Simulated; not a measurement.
All-electron atom: Rf in [Rn] 5f14 6d2 7s2. Method: non-relativistic Kohn-Sham, exchange-only r2SCAN, spin-polarised, spherical densities, point nucleus; open shells are filled with parallel spins first (spin-orbit coupling, left out, can overturn this in heavy ions); meta-GGA in the generalised Kohn-Sham scheme; relativity is left out, which matters for an element this heavy; computed with a radial shooting solver on a logarithmic mesh with Libxc functionals.

Normalised radial functions P(r) = r R(r), r in bohr:

| r | 6p up | 5f up | 5f down |
|---|---|---|---|
| 0.0006781 | 0.0005 | 0.0000 | 0.0000 |
| 0.0009413 | 0.0009 | 0.0000 | 0.0000 |
| 0.001317 | 0.0018 | 0.0000 | 0.0000 |
| 0.001829 | 0.0034 | 0.0000 | 0.0000 |
| 0.002559 | 0.0064 | 0.0000 | 0.0000 |
| 0.003552 | 0.0117 | 0.0000 | 0.0000 |
| 0.004971 | 0.0213 | 0.0000 | 0.0000 |
| 0.0069 | 0.0370 | 0.0001 | 0.0001 |
| 0.009656 | 0.0623 | 0.0002 | 0.0002 |
| 0.0134 | 0.0973 | 0.0008 | 0.0008 |
| 0.01876 | 0.1395 | 0.0026 | 0.0026 |
| 0.02604 | 0.1704 | 0.0082 | 0.0082 |
| 0.03644 | 0.1568 | 0.0245 | 0.0246 |
| 0.05058 | 0.0607 | 0.0654 | 0.0656 |
| 0.07078 | -0.1144 | 0.1585 | 0.1591 |
| 0.09825 | -0.2374 | 0.3221 | 0.3232 |
| 0.1375 | -0.1188 | 0.5347 | 0.5365 |
| 0.1909 | 0.2061 | 0.6419 | 0.6441 |
| 0.2671 | 0.3058 | 0.4170 | 0.4184 |
| 0.3708 | -0.1087 | -0.1979 | -0.1987 |
| 0.5188 | -0.4858 | -0.9026 | -0.9057 |
| 0.726 | -0.1038 | -1.1737 | -1.1775 |
| 1.008 | 0.6320 | -0.9404 | -0.9417 |
| 1.41 | 0.9422 | -0.5288 | -0.5250 |
| 1.958 | 0.6877 | -0.2224 | -0.2156 |
| 2.74 | 0.2891 | -0.0638 | -0.0592 |
| 3.803 | 0.0725 | -0.0122 | -0.0106 |
| 5.322 | 0.0099 | -0.0014 | -0.0013 |
| 7.387 | 0.0007 | -0.0001 | -0.0001 |
| 10.34 | 0.0000 | 0.0000 | 0.0000 |
| 14.35 | 0.0000 | 0.0000 | 0.0000 |

6p up: eigenvalue -30.775 eV, 4 radial nodes at r = 0.0574, 0.156, 0.347, 0.761 bohr, <r> = 1.58 bohr, 90 % of the charge inside 2.29 bohr. 5f up: eigenvalue -29.367 eV, 1 radial node at r = 0.339 bohr, <r> = 0.884 bohr, 90 % of the charge inside 1.37 bohr. 5f down: eigenvalue -29.161 eV, 1 radial node at r = 0.339 bohr, <r> = 0.879 bohr, 90 % of the charge inside 1.36 bohr.

Run time: the calculation behind this needed 0.4 s (wall time) on one thread (processor not recorded).
